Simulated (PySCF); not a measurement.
Rh (SMILES [Rh]), quartet (core potentials on Rh).

Input for PySCF:
```python
from pyscf import gto, scf, dft

mol = gto.Mole()
mol.atom = '''
    Rh    0.00000000    0.00000000    0.00000000
'''
mol.basis = 'def2-svp'
mol.ecp = {'Rh': 'def2-svp'}
mol.spin = 3
mol.verbose = 4
mol.build()

mf = dft.UKS(mol)
mf.xc = 'b3lyp'
mf.kernel()
```

Q: What is the computed <S^2> (B3LYP/def2-SVP (PySCF))?

A: 3.751

Q: What is the computed HOMO energy (B3LYP/def2-SVP)?

A: -5.20 eV

Q: Estimate the total energy that B3LYP/def2-SVP returns for this input.

A: -110.5018 Eh

These values belong to the state on which the SCF converged, which isn't shown to be the lowest.
